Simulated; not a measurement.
Harmonic frequencies (cm⁻¹) at PBE0-D4/def2-TZVP from the program: 101, 169, 208, 313, 355, 496, 652, 901, 3952.

Each molecule was computed in one conformer, which needn't be the lowest.

Task: Which molecule is it?
A. `[F][Al]([F])[Br]`
B. `[OH][Al]([SH])[Cl]`
C. `[CH3][Al]([F])[I]`
D. `[OH][Al]([Br])[Br]`

Result: D.

Wall times of runs on species here: PBE0-D4/def2-TZVP vibrational analysis (4 runs), 28 to 85 s each. They ran on 2 to 4 threads of Arm Neoverse V2 (where recorded). Some shared hosts; development build.
